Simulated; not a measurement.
Spin states of MoC, started linear. Each multiplicity (1, 7) was relaxed separately, from its own r2SCANh/def2-TZVP with def2 ECPs geometry; that of the singlet:

```xyz
2

Mo    -0.0002     0.0161    -0.8205
C      0.0002    -0.0161     0.8205
```

Charge 0. Energies are electronic, without zero-point terms. Runs at multiplicity 3, 5 are not shown (unconverged, doubtful or too high), so this orders the listed states alone. The multiplicity alone is fixed; the spatial state is the one that the search reached.

Results with frozen-core CCSD(T)/def2-TZVP with def2 ECPs (restricted for the singlet, unrestricted otherwise):

```
state    ΔE (kcal/mol)  <S²> of the reference  point group     bonding  Hessian
-------  -------------  ---------------------  -----------  ----------  -------
singlet            0.0                   0.00          C∞v  same bonds  minimum
septet            36.8                  12.74          C∞v  same bonds  minimum
```

- singlet: Bonds (Å): Mo1–C2 1.665.
- septet: Bonds (Å): Mo1–C2 1.956.

Frozen orbitals beyond the core potentials: 1. Spin–orbit coupling is left out, which matters for heavy atoms.
singlet: The log notes that the restricted HF determinant, a minimum among restricted ones, is lowered by spin polarisation, as is common in HF with low-lying triplets, stretched bonds or diradicals.
singlet: A triplet lies lower and the symmetry allows degenerate orbitals, so this restricted singlet may rest on one determinant of a state that needs two.
septet: <S²> of the reference determinant is 12.74 against 12.00 for a pure state, so the energy is that of a mixture of spin states.
septet: The T1 diagnostic is 0.055, a warning sign for a single-reference method.
